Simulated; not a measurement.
Wavefunction ladder for C2H7ClO2Si (`CO[Si](C)(O)Cl`)

Cartesian coordinates in Å:
```
C 1.528 -0.953 -1.240
O 0.400 -0.139 -0.998
Si -0.210 0.202 0.465
C -1.700 1.251 0.219
O -0.536 -1.178 1.281
Cl 1.210 1.216 1.584
H 2.436 -0.491 -0.842
H 1.636 -1.068 -2.319
H 1.405 -1.943 -0.790
H -2.463 0.687 -0.325
H -1.452 2.143 -0.358
H -2.116 1.560 1.179
H -0.138 -1.287 2.145
```

Charge 0, multiplicity 1. Geometry: relaxed with PBE0-D4/def2-TZVP. It is one conformer, not always the lowest. Frozen core, restricted reference. CBS rows extrapolate triple and quadruple zeta; past MP2 they add the triple-zeta difference.

```json
{"basis": "def2-TZVPP", "HF (Eh)": "-978.27037", "MP2 corr.": "-1.13264", "CCSD corr.": "-1.18197", "(T)": "-0.04494", "CCSD(T) total": "-979.49728"}
{"basis": "def2-QZVPP", "HF (Eh)": "-978.30374", "MP2 corr.": "-1.22378", "CCSD corr.": "–", "(T)": "–", "CCSD(T) total": "–"}
{"basis": "CBS(def2)", "HF (Eh)": "-978.30834", "MP2 corr.": "-1.29129", "CCSD corr.": "-1.34061", "(T)": "as TZ", "CCSD(T) total": "-979.69389"}
```

Wall times of runs on this molecule (13 atoms): PBE0-D4/def2-TZVPP single point, 1.8 s; PBE0-D4/def2-TZVP relaxation, 97 s. They ran on one NVIDIA H100 GPU, with 2 threads of AMD EPYC 7R13. The hosts and some GPUs were shared, so the times are rough. The program was a development build.
